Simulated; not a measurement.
Basis-set series for C2H6F3NSn, SMILES `C[N](C)[Sn]([F])([F])[F]`. The species carries charge 0 and has multiplicity 1. Sn: def2 effective core potential. Geometry: relaxed with PBE0-D4/def2-TZVP. It is one conformer, not always the lowest.

```csv
functional,basis,functions,energy (Eh),HOMO (eV),LUMO (eV)
PBE0-D4,def2-TZVPP,320,-648.24965,-7.46,-2.29
PBE0-D4,def2-QZVPP,604,-648.27862,-7.48,-2.33
ωB97M-V,def2-TZVPP,320,-648.50162,-9.78,-0.20
ωB97M-V,def2-QZVPP,604,-648.52922,-9.79,-0.32
```

Give the rows for def2-SVP. (An estimate is asked.)

Computed: 
```
functional     basis  functions  energy (Eh)  HOMO (eV)  LUMO (eV)
   PBE0-D4  def2-SVP        140   -647.69490      -7.35      -2.07
   ωB97M-V  def2-SVP        140   -647.93150      -9.65       0.08
```

Wall-clock time of a run on this molecule: PBE0-D4/def2-TZVP vibrational analysis, 1.9 min. It ran on one NVIDIA H100 GPU, with 2 threads of AMD EPYC 7R13. Shared host and GPU; development build.
